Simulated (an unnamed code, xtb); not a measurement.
## Ligand exchange: AlH2Br + CH4S → AlH2(SH) + CH3Br

Species: AlH2Br `[AlH2][Br]`, singlet; CH4S `CS`, singlet; AlH2(SH), singlet; CH3Br (bromomethane) `CBr`, singlet. The partners trade Br for SH: Al–Br and C–SH bonds give way to Al–SH and C–Br.

Shapes, held fixed at every level: PBE0-D4/def2-TZVP. Programs: unnamed code, xtb 6.7.1. The zero-point and thermal change to 298 K, harmonic and unscaled (PBE0-D4/def2-TZVP), is -1.1 kJ/mol.

Estimate ΔH(298 K) of this reaction.

The highest level, CCSD(T)/def2-TZVPP, gives ΔH(298 K) = +45.0 kJ/mol; the levels span -12.2 to +57.1. They disagree on the sign: 8 of 9 are positive. The column of differences is taken from that level and isn't an error. No measured value is set beside it here. Relativity is left out for Br unless named. Correlated rows may include outer-core shells of Br, which these sets cover unevenly. Core time is wall time times threads, on shared x86 and Arm servers, and rough.

```
              level                    kind  ΔH(298 K) (kJ/mol)  less CCSD(T)/def2-TZVPP core time (sum over the molecules)
           GFN0-xTB          semi-empirical               -12.2                    -57.2                                  –
        HF/def2-SVP            Hartree–Fock               +57.1                    +12.1                                  –
B3LYP-D4/def2-TZVPP           global hybrid               +45.6                     +0.6                               15 s
BHLYP-D4/def2-TZVPP           global hybrid               +50.9                     +5.9                               11 s
 PBE0-D4/def2-TZVPP           global hybrid               +46.8                     +1.8                               11 s
 wB97X-V/def2-TZVPP  range-separated hybrid               +48.6                     +3.6                               32 s
  B2PLYP/def2-TZVPP           double hybrid               +46.7                     +1.7                               18 s
   CCSD(T)/def2-SVP   coupled cluster or CI               +52.2                     +7.2                                6 s
 CCSD(T)/def2-TZVPP   coupled cluster or CI               +45.0                      0.0                               43 s
```

Run times, on 1 to 4 threads of various AMD EPYC and Intel Xeon processors (where recorded): PBE0-D4/def2-TZVPP single point in the unnamed code (4 runs, 4 to 6 atoms), 0.35 to 1.7 s each on 2 to 4 threads; wB97X-V/def2-TZVPP single point in the unnamed code (4 runs, 4 to 6 atoms), 0.9 to 8 s each on 2 to 4 threads; PBE0-D4/def2-TZVP vibrational analysis in the unnamed code (4 runs, 4 to 6 atoms), 7.5 to 37 s each on 2 to 4 threads. The times give a sense of scale, and aren't a controlled comparison. Some hosts were shared, and the unnamed code was a development build.
